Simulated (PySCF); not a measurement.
Compound: C6H4F3NS.
SMILES with atom numbers: `[F:1][C:2]([F:3])([F:4])[S:5][c:6]1[cH:7][cH:8][cH:9][n:10][cH:11]1`

Geometry (PBE0-D3(BJ)/def2-SVP, Å), atoms numbered from 1 in this order:
```xyz
15
C6H4F3NS angstrom
F      2.094    1.390   -1.154
C      2.598    0.565   -0.240
F      2.632   -0.648   -0.782
F      3.840    0.943    0.030
S      1.661    0.598    1.316
C      0.100    0.042    0.677
C     -0.853    0.950    0.213
C     -2.067    0.451   -0.248
C     -2.272   -0.929   -0.221
N     -1.367   -1.799    0.221
C     -0.208   -1.323    0.661
H     -0.637    2.020    0.215
H     -2.846    1.120   -0.622
H     -3.219   -1.351   -0.574
H      0.530   -2.048    1.023
```

NICS = −σ at a ghost point: NICS(0) at the centroid of the ring atoms, NICS(1) 1 Å to either side along the normal of their mean plane, zz for the tensor component along that normal. Level: GIAO CAM-B3LYP/pcSseg-2 (PySCF, non-relativistic, gas phase) on the PBE0-D3(BJ)/def2-SVP geometry, one conformer.

Ring bond lengths (Å): C6–C7 1.395, C7–C8 1.391, C8–C9 1.395, C9–N10 1.331, N10–C11 1.327, C11–C6 1.400.

Question: Give the NICS values of each ring in ppm.

Answer: 
```json
{"ring": "C6–C7–C8–C9–N10–C11", "type": "6-membered ring with N; formal bonds all aromatic", "NICS(0)": "-7.0", "NICS(1), two faces": "-9.9 / -9.9", "NICS(1)zz, two faces": "-28.6 / -27.7", "rms pucker (Å)": "0.00", "centre to ring atoms, mean (Å)": "1.37"}
```

Question: What can be read from them?

Answer: 
- C6–C7–C8–C9–N10–C11: mean NICS(1)zz -28.1 ppm, shielded, aromatic by this magnetic criterion (flat ring, no four-coordinate atom).

Question: What does the geometric index give? HOMA = 1 − mean of α(R − Ropt)² over the ring bonds, with Krygowski's 1993 parameters (CC: Ropt 1.388 Å, α 257.7 Å⁻²; CN: Ropt 1.334 Å, α 93.52 Å⁻²).

Answer: 
- C6–C7–C8–C9–N10–C11: HOMA 0.99; the largest term is that of C11–C6, α(R − Ropt)² = 0.04. The geometric and the magnetic index point the same way.

Question: At the first NICS(1) probe listed for ring C6–C7–C8–C9–N10–C11, 1 Å off the ring, what do the in-plane components average?

Answer: The isotropic value is a third of the trace: (3 × -9.9 − (-28.6))/2 = -0.6 ppm.

Question: List the ring angles.

Answer: 
- C6–C7–C8–C9–N10–C11: C6 118.7°, C7 118.2°, C8 118.4°, C9 123.6°, N10 118.0°, C11 123.0°; sum 720.0° against 720° for a flat convex ring.

Question: How do the values depend on the level or the medium?

Answer: 
```csv
level,"NICS(0), C6–C7–C8–C9–N10–C11","mean NICS(1)zz, C6–C7–C8–C9–N10–C11"
"CAM-B3LYP/pcSseg-2, gas",-7.0,-28.1
"PBE0/pcSseg-1, gas",-7.4,-27.7
"PBE0/pcSseg-1, IEF-PCM chloroform",-7.2,-27.6
"PBE0/pcSseg-1, IEF-PCM dimethylsulfoxide",-7.2,-27.6
```

The geometry is the same throughout; the continuum's cavity takes Bondi-type radii × 1.2.

Time: 2.4 min wall, 5.1 min CPU; peak memory 3.3 GiB. Hardware: 2 threads, Intel Xeon Platinum 8259CL at 2.50 GHz (x86_64), no GPU, shared host. This is the whole shielding run at CAM-B3LYP/pcSseg-2, SCF included.
